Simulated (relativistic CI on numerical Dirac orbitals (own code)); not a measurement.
Radial Dirac CI calculation of Es59+.

Command:

```sh
python run_levels.py task.json out
```

Input:

```
atom Es  Z=99  charge=59  electrons=40
nucleus A=252  rms_radius_fm=5.8505
hamiltonian dirac-coulomb  breit=on  qed=on  c_scale=1
orbitals kli  potential=per-configuration
slater_scale 1
correlation none
mixing on
grid step=0.0125 r_max=3.4
scf mixing=1.3 start=green max_iterations=68 tolerance=2e-08 node_fill=0.05
configurations
  [Kr] 4d4
  [Kr] 4d3 4f
  [Ar] 3d10 4s 4p6 4d5
  [Ar] 3d10 4p6 4d6
  [Kr] 4d3 5s
end
```

Output:

```
SCF 1: [Kr] 4d4
 iter      energy (Ha)   residual   last orbital (Ha)
    1    -30864.226174   8.75e+00   -209.92952
    2    -31080.433401   5.06e+00   -115.92453
    3    -31187.637078   2.13e-01   -139.47324
    4    -31187.924912   2.78e-02   -139.13975
    5    -31187.929863   4.24e-04   -138.97870
    6    -31187.929861   5.54e-06   -138.97942
    7    -31187.929860   2.80e-07   -138.97943
    8    -31187.929860   4.39e-08   -138.97943
    9    -31187.929860   1.40e-10   -138.97943
SCF 2: [Kr] 4d3 4f
 iter      energy (Ha)   residual   last orbital (Ha)
    1    -30848.123188   8.75e+00   -201.80087
    2    -31064.516929   5.07e+00   -104.34910
    3    -31174.291480   2.22e-01   -127.12907
    4    -31174.614618   2.86e-02   -126.73010
    5    -31174.619699   2.97e-04   -126.55850
    6    -31174.619709   2.68e-05   -126.55790
    7    -31174.619707   1.61e-06   -126.55802
    8    -31174.619707   2.47e-08   -126.55801
    9    -31174.619707   6.52e-09   -126.55801
SCF 3: [Ar] 3d10 4s 4p6 4d5
 iter      energy (Ha)   residual   last orbital (Ha)
    1    -30825.854625   8.75e+00   -209.92952
    2    -31043.329453   5.08e+00   -115.84976
    3    -31152.189457   2.13e-01   -139.50443
    4    -31152.477072   2.81e-02   -139.14112
    5    -31152.481933   3.57e-04   -138.97872
    6    -31152.481941   1.25e-05   -138.97820
    7    -31152.481940   1.80e-06   -138.97828
    8    -31152.481940   9.88e-08   -138.97827
    9    -31152.481940   1.19e-09   -138.97827
SCF 4: [Ar] 3d10 4p6 4d6
 iter      energy (Ha)   residual   last orbital (Ha)
    1    -30787.188209   8.76e+00   -209.92952
      ... 8 steps not shown
SCF 5: [Kr] 4d3 5s
 iter      energy (Ha)   residual   last orbital (Ha)
    1    -30833.614113   8.72e+00   -137.20341
    2    -31044.711549   5.01e+00    -88.86028
    3    -31147.763699   2.06e-01   -100.39241
    4    -31148.026194   2.68e-02   -100.43714
    5    -31148.031454   4.98e-04   -100.35519
    6    -31148.031436   4.02e-06   -100.35613
    7    -31148.031436   2.60e-06   -100.35611
    8    -31148.031436   1.30e-07   -100.35612
    9    -31148.031436   9.36e-10   -100.35612
orbital energies (Ha): 3p3/2 -310.5159  3d3/2 -289.0744  3d5/2 -279.4500  4p1/2 -168.0975  4p3/2 -151.8130  4s -174.4864  4d3/2 -142.1926  4d5/2 -138.9794
configuration averages (Ha): Dirac-Coulomb, Breit, QED
  4s2 4d4                     -31187.929860   47.687681   35.248608
  4s2 4d3 4f                  -31174.619707   47.607961   35.245361
  4s 4d5                      -31152.481940   47.584222   35.077451
  4d6                         -31116.777721   47.483861   34.906193
  4s2 4d3 5s                  -31148.031436   47.672265   35.326281
levels: no., configuration, term, J, E (cm-1), weight
   1 4s2 4d4                3P   0                0.0  0.62
   2 4s2 4d4                5D   1           636918.7  0.53
   3 4s2 4d4                3F   4           700738.2  0.27
   4 4s2 4d4                5D   2           719281.4  0.24
   5 4s2 4d4                3F   3           733590.5  0.32
   6 4s2 4d4                5D   2          1315456.8  0.61
   7 4s2 4d4                5D   0          1317557.1  0.68
   8 4s2 4d4                3H   4          1336454.7  0.41
   9 4s2 4d4                5D   3          1343929.6  0.47
  10 4s2 4d4                3H   5          1364542.9  0.65
  11 4s2 4d4                1I   6          1382434.2  0.57
  12 4s2 4d4                3D   1          1390053.2  0.47
  13 4s2 4d4                3F   3          1401475.7  0.45
  14 4s2 4d4                3G   4          1410182.9  0.50
lowest total energy -31112.660544 Ha
end: converged
```

Against the reference input this run has: SCF mixing 1.3. The reference run ends at -31112.660544 Ha with Breit and QED terms. The iteration limit was 68 against 150. The change (SCF mixing 1.3) leaves the energy and the levels as they were.
